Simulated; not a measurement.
Results of a calculation; reference values are marked as such.
All-electron atom: Hs8+ in [Rn] 5f14. Code: a radial shooting solver on a logarithmic mesh with Libxc functionals. Model: Dirac Kohn-Sham, XLYP, spin-unpolarised, spherical densities, finite nucleus; Fermi nuclear charge, rms radius 5.97 fm (estimated from 0.836 A^(1/3) + 0.57 fm).

Normalised radial functions P(r) = r R(r) (large component), r in bohr:

r,5d5/2,5f7/2
0.001511,0.0001,0.0000
0.002031,0.0003,0.0000
0.002731,0.0006,0.0000
0.003672,0.0014,0.0000
0.004936,0.0031,0.0000
0.006637,0.0069,0.0001
0.008923,0.0151,0.0002
0.0119,0.0312,0.0007
0.016,0.0636,0.0020
0.02151,0.1235,0.0057
0.02892,0.2238,0.0152
0.03889,0.3691,0.0382
0.05228,0.5314,0.0891
0.07029,0.6200,0.1887
0.09375,0.4919,0.3467
0.126,0.0392,0.5490
0.1695,-0.5786,0.6884
0.2278,-0.8524,0.5874
0.3063,-0.3275,0.1244
0.4118,0.7355,-0.5731
0.5537,1.4340,-1.1237
0.7385,1.2789,-1.2193
0.9929,0.6754,-0.9219
1.335,0.2140,-0.5042
1.795,0.0374,-0.1914
2.413,0.0031,-0.0457
3.244,0.0001,-0.0056
4.362,0.0000,-0.0003

5d5/2: eigenvalue -312.32 eV, 2 radial nodes at r = 0.129, 0.338 bohr, <r> = 0.648 bohr, 90 % of the charge inside 0.936 bohr. 5f7/2: eigenvalue -144.64 eV, 1 radial node at r = 0.324 bohr, <r> = 0.799 bohr, 90 % of the charge inside 1.21 bohr.

The calculation behind this took 0.17 s of wall time on one thread (processor not recorded).
